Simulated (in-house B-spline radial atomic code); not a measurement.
Po⁴⁺. Computed with a B-spline radial atomic code. Model: all-electron spherical atom, spin shells full or empty, radial basis limit, no spin-orbit coupling, Breit or QED, empty-state partial waves extrapolated as (l+1/2)^-4, RPA, G0W0 and static COHSEX of the highest shell as one setting changes (uncorrelated shells keep exact exchange).

Without the two-electron picture change, core correlation of heavy ions comes too large.

Given: element Po; charge 4; filled core Xe; hamiltonian one-electron scalar X2C; mean-field start LDA VWN5; highest l of empty states 9; nuclear rms radius 5.5628 fm; highest mean-field shell 6s.

Shell: 4f 7 7, 5d 5 5, 6s 1 1 (electrons up and down).

```csv
lowest nl shells left uncorrelated,RPA correlation energy (hartree),G0W0 level (eV),G0W0 minus most complete (meV),COHSEX level (eV),removal by RPA minus most complete (meV)
0,-7.3264,-59.604,0,-61.802,0
1,-7.0724,-59.604,0.2,-61.802,-0.1
2,-6.8544,-59.605,-1.1,-61.805,1.3
3,-6.2249,-59.604,0.3,-61.801,0.4
4,-6.0226,-59.609,-5.4,-61.815,6.1
5,-5.3946,-59.608,-3.5,-61.813,5.1
6,-4.3484,-59.594,9.9,-61.79,-3.7
7,?,?,?,?,?
8,-3.5844,-59.625,-20.5,-61.864,20.9
9,?,?,?,?,?
10,-1.2263,-59.418,186.5,-61.546,-140.2
11,-1.0941,-59.469,134.9,-61.649,-92
12,-0.69412,-59.404,200,-61.565,-187.8
13,-0.058502,-58.193,1410.9,-59.653,-1677.2
```

Question: What follows for lowest nl shells left uncorrelated = 9?

Answer: RPA correlation energy -2.6091 hartree; G0W0 level -59.586 eV; G0W0 minus most complete 18 meV; COHSEX level -61.804 eV; removal by RPA minus most complete -29.9 meV.

Question: What follows for lowest nl shells left uncorrelated = 7?

Answer: RPA correlation energy -4.1587 hartree; G0W0 level -59.623 eV; G0W0 minus most complete -19.2 meV; COHSEX level -61.856 eV; removal by RPA minus most complete 23.3 meV.

Timing: 14 timed runs behind this took 2 to 14 s of wall time each (median 7.7 s), on one thread of Arm Neoverse V1. The hosts were shared, so the times are rough.
